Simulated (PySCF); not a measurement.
bromine monochloride (BrCl), SMILES ClBr. Heavy atoms are numbered as in [Cl:1][Br:2].

Coordinates come from a B3LYP-D3(BJ)/def2-TZVP optimisation.

These are B3LYP/def2-TZVPD run with PySCF values and carry that method's errors.

Mulliken values depend strongly on the basis, most of all with diffuse functions as here. ESP charges are fitted to the potential on shells at 1.4 to 2.0 van der Waals radii. Atomic charges (e), one atom of each kind:

| atom | IAO | ESP fit | Mulliken | meta-Löwdin |
|---|---|---|---|---|
| Cl1 | -0.09 | -0.04 | -0.08 | -0.08 |
| Br2 | 0.09 | 0.04 | 0.08 | 0.08 |
